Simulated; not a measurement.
Correlation energies from several functionals, in hartree. Species: Au+ [Xe] 4f14 5d10; Cs4+ [Kr] 4d10 5s2 5p3. Calculated with a radial shooting solver on a logarithmic mesh with Libxc functionals: non-relativistic Kohn-Sham, PBE, spin-polarised, spherical densities, point nucleus. Every spin shell is full or empty, so the densities are truly spherical. Functionals are evaluated on that one density, not self-consistently.

| functional | Au+ | Cs4+ |
|---|---|---|
| PW92 | -8.1735 | -5.0575 |
| PZ | -8.1797 | -5.0545 |
| Wigner | -4.2345 | -2.6850 |
| Chachiyo | -8.0836 | -4.9929 |
| PBE | -4.8160 | -2.8091 |
| LYP | -4.2628 | -2.6444 |
| P86 | -5.4045 | -3.1892 |
| PW91 | -5.1648 | -3.0426 |
| AM05 | -7.7022 | -4.7222 |
| OP (B88) | -4.1844 | -2.5666 |
| TPSS | -4.8136 | -2.8096 |
| revTPSS | -4.8533 | -2.8399 |
| SCAN | -4.8464 | -2.8063 |
| r2SCAN | -4.8593 | -2.8241 |
| B95 | -5.9658 | -3.4713 |

Time and hardware: of two timed runs behind this, the shorter needed 0.21 s of wall time and the longer 0.26 s, on one thread (processor not recorded).
